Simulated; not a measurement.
The numbers below are computed, except where a source is named.
The gallium ion Ga+, 30 electrons, occupied as [Ne] 3s2 3p5.75 3d10 4s2 4d0.25 (fractional occupations, a model configuration). Code: a radial shooting solver on a logarithmic mesh with Libxc functionals. Model: scalar-relativistic Kohn-Sham, PBE, spin-polarised, spherical densities, finite nucleus; open shells are filled with parallel spins first; Fermi nuclear charge, rms radius 3.9973 fm.

Unscreened Slater integrals over Kohn-Sham orbitals (eV). They are taken over the spin-up orbitals.

integral,value
"F0(4d,4d)",4.2399
"F2(4d,4d)",2.1510
"F4(4d,4d)",1.3868
"F0(4d,4s)",5.4811
"G2(4d,4s)",0.85178
"F0(4d,3d)",5.7289
"F2(4d,3d)",0.42916
"F4(4d,3d)",0.14644
"G0(4d,3d)",0.15498
"G2(4d,3d)",0.14001
"G4(4d,3d)",0.097726
"F0(4d,3p)",5.7490
"F2(4d,3p)",0.34616
"G1(4d,3p)",0.14696
"G3(4d,3p)",0.10281
"F0(4s,4s)",11.364
"F0(4s,3d)",14.478
"G2(4s,3d)",1.4849
"F0(4s,3p)",14.697
"G1(4s,3p)",0.85028
"F0(3d,3d)",31.968
"F2(3d,3d)",14.753
"F4(3d,3d)",9.1718
"F0(3d,3p)",33.903
"F2(3d,3p)",15.980
"G1(3d,3p)",19.660
"G3(3d,3p)",11.964
"F0(3p,3p)",36.341
"F2(3p,3p)",18.146

Derived for the open shells (J is the average intra-shell exchange parameter used in DFT+U). 3p: J = F2/5 = 3.629 eV. 4d: Racah B = F2/49 - 5 F4/441 = 0.02817 eV, C = 35 F4/441 = 0.1101 eV, C/B = 3.91, F4/F2 = 0.645, J = (F2 + F4)/14 = 0.2527 eV.

The calculation behind this took 0.23 s (wall time) on one thread (processor not recorded).
